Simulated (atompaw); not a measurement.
# Logarithmic derivatives: H, PAW (atompaw)

```json
{
  "Element": "H",
  "Generator": "atompaw 4.2.0.5",
  "Type": "PAW",
  "Functional": "PBE",
  "Relativity": "scalar-relativistic",
  "Frozen core": "none",
  "Valence charge": "1",
  "Reference configuration": "1s1",
  "Partial waves": "1s (bound): rc 1.40 bohr; 1s channel at 3.45 Ry: rc 1.40 bohr; 2p channel at -0.05 Ry: rc 1.15 bohr; 2p channel at 2.2 Ry: rc 1.40 bohr",
  "Local potential": "troulliermartins scheme with l = 2 at 0 Ry, radius 1.35 bohr",
  "Core correction": "none",
  "Augmentation charge": "sinc compensation charge, radius 1.15 bohr; PAW radius 1.40 bohr; waves and projectors: custom polynom gramschmidtortho"
}
```

The phase is arctan(r·u′/u) with u = r·R(r), unwrapped; energies in Ry, scanned from -2 to 5 Ry. A pole is an energy at which the radial function vanishes at the test radius. The pseudo phase is shifted by a multiple of π to meet the all-electron one at the reference energy, and phase errors are pseudo minus all-electron; the curves can meet again beyond the range given. Levels narrower than the energy grid can be missing from the lists of poles.

```json
{"channel": "s", "radius (bohr)": "1.40", "reference energy (Ry)": "-0.48", "poles, all-electron": "1.84", "poles, pseudo": "1.84", "unbroken range about the reference energy with phases within 0.05 rad": "the whole range", "phase error 1 Ry above the reference energy (rad)": "-0.000"}
{"channel": "p", "radius (bohr)": "1.40", "reference energy (Ry)": "-0.05", "poles, all-electron": "none", "poles, pseudo": "none", "unbroken range about the reference energy with phases within 0.05 rad": "the whole range", "phase error 1 Ry above the reference energy (rad)": "-0.000"}
```

Phases in the s channel:

| E (Ry) | all-electron | pseudo |
| --- | --- | --- |
| -2.00 | 0.885 | 0.884 |
| -1.52 | 0.702 | 0.702 |
| -1.04 | 0.367 | 0.367 |
| -0.56 | -0.208 | -0.208 |
| -0.08 | -0.804 | -0.804 |
| 0.40 | -1.165 | -1.165 |
| 0.88 | -1.363 | -1.363 |
| 1.36 | -1.486 | -1.486 |
| 1.84 | -1.571 | -1.571 |
| 2.32 | -1.636 | -1.636 |
| 2.80 | -1.692 | -1.692 |
| 3.28 | -1.742 | -1.742 |
| 3.76 | -1.793 | -1.793 |
| 4.24 | -1.846 | -1.846 |
| 4.72 | -1.907 | -1.907 |

The atompaw run behind this took 0.17 s on one thread (processor not recorded).
